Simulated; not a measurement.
Consider the formal exchange of groups at a B–Ga bond: `C=C[B](C)[GaH][F]` + `C=N` → `C=CB(C)C=N` + `[F][GaH2]`.

Calculated with an electronic-structure code (gas phase, PBE0-D4/def2-TZVP geometries, no zero-point term in ΔE). CCSD(T)/CBS adds triple-zeta CCSD(T) − MP2 to the extrapolated MP2 energy (def2 sets, frozen cores). This one scheme is used for every species. DFT in def2-TZVPP. B3LYP here is the variant with VWN-RPA as its local correlation; programs differ in this. For Ga outer-core shells are correlated without core-valence functions, which leaves a few kJ/mol of doubt a bond. Scalar relativity is left out up to krypton. One conformer a species, not always the lowest.

```
     level  ΔE (kJ/mol)
  B3LYP-D4        -17.3
r2SCANh-D4        -21.3
```

(1) What does CCSD(T)/CBS give? (Estimate.)

Largest T1 diagnostic among the species: 0.014.

Answers

(1) Computed: -16.3 kJ/mol. The listed levels differ from it by -1.0, -5.0 kJ/mol.

In def2-TZVPP, CCSD(T) changes the Hartree–Fock value by +7.4 kJ/mol (the triples alone add −0.3 kJ/mol) and MP2 changes it by +5.4 kJ/mol. Leaving LDA and LC-ωPBE aside and taking each functional with its dispersion term where it has one, the values, not all of them listed here, spread over 14.4 kJ/mol, from B97M-V to PBE-D4. LDA lies −9.7 kJ/mol from PBE without D4. From PBE to PBE0 (25 % exact exchange), in def2-TZVPP and without D4, ΔE moves by −3.3 kJ/mol.

CCSD(T)/CBS has its own doubt, a few kJ/mol and more with outer-core shells, so smaller differences from it don't rank the levels.

Wall-clock times of runs on species here (4 to 14 atoms): LC-wPBE/def2-TZVPP single point (3 runs), 1.9 to 7.5 s each on 2 to 4 threads, plus one NVIDIA H100 GPU for one of the runs; PBE0-D4/def2-TZVP vibrational analysis (4 runs), 11 s to 3.3 min each on 2 to 4 threads, plus one NVIDIA H100 GPU for one of the runs. The processor was AMD EPYC 7R13 (where recorded). Some hosts and some GPUs were shared, so the times are rough. The program was a development build.
